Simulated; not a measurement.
Correlation energies from several functionals, in hartree. Species: Yb2+ [Xe] 4f14; Ba+ [Xe] 6s1; Pd [Kr] 4d10; N [He] 2s2 2p3. Method: non-relativistic Kohn-Sham, exchange-only B88, spin-polarised, spherical densities, point nucleus; computed with a radial shooting solver on a logarithmic mesh with Libxc functionals. Every spin shell is full or empty, so the densities are truly spherical. Functionals are evaluated on that one density, not self-consistently.

functional,Yb2+,Ba+,Pd,N
PW92,-7.0453,-5.3187,-4.3387,-0.42560
VWN5,-7.0750,-5.3413,-4.3577,-0.42801
PZ,-7.0486,-5.3193,-4.3366,-0.42003
PBEsol,-4.5925,-3.3739,-2.7315,-0.21375
LYP,-3.6912,-2.8069,-2.3143,-0.19205
OP (B88),-3.6181,-2.7259,-2.2447,-0.19274
TPSS,-4.0925,-2.9847,-2.4124,-0.18254
r2SCAN,-4.1659,-3.0056,-2.4307,-0.18109
Tao-Mo,-3.9964,-2.8870,-2.3257,-0.15134

Time and hardware: 4 timed runs behind this took 0.06 to 0.21 s of wall time each, on one thread (processor not recorded).
